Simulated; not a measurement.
Values are calculated unless marked as measured or tabulated.
Species: K2+. Configuration: [He] 2s2 2p5 3s2 3p5 4f1 (not the ground configuration). Level of theory: Dirac Kohn-Sham, BLYP, spin-unpolarised, spherical densities, finite nucleus; open shells are shared between the two j in proportion to 2j + 1; Fermi nuclear charge, rms radius 3.4349 fm (a radial shooting solver on a logarithmic mesh with Libxc functionals).

Normalised radial functions P(r) = r R(r) (large component), r in bohr:

```
   r/bohr * 2p1/2, o 3s1/2, + 3d5/2 (the largest magnitude, 1.6, reaches the edge; | marks zero, & curves that meet)
 0.003061                             &o
  0.00464                             &o
  0.00709                             & o
  0.01083                             &  o
  0.01642                             +*  o
   0.0251                             + *  o
  0.03835                             +   *o
  0.05813                             +    o  *
  0.08883                             + o          *
   0.1357                          o  |+                   *
   0.2058                     o       | +                        *
   0.3144                     o       |   +                      *
   0.4805                             |o      +          *
   0.7283                             |       *   +o
    1.113                             | *           +  o
    1.701                             *         o+
    2.578                             * o   +
    3.939                             & +
    6.019                             &
    9.125                             &
    13.94                             &
```

2p1/2: eigenvalue -349.40 eV, 0 radial nodes, <r> = 0.339 bohr, 90 % of the charge inside 0.559 bohr. 3s1/2: eigenvalue -71.196 eV, 2 radial nodes at r = 0.107, 0.469 bohr, <r> = 1.16 bohr, 90 % of the charge inside 1.72 bohr. 3d5/2 (empty): eigenvalue -26.711 eV, 0 radial nodes, <r> = 1.43 bohr, 90 % of the charge inside 2.35 bohr.

Cost: the run behind this needed 0.1 s of wall time on one thread of Arm Neoverse V2. The host was shared, so the time is rough.
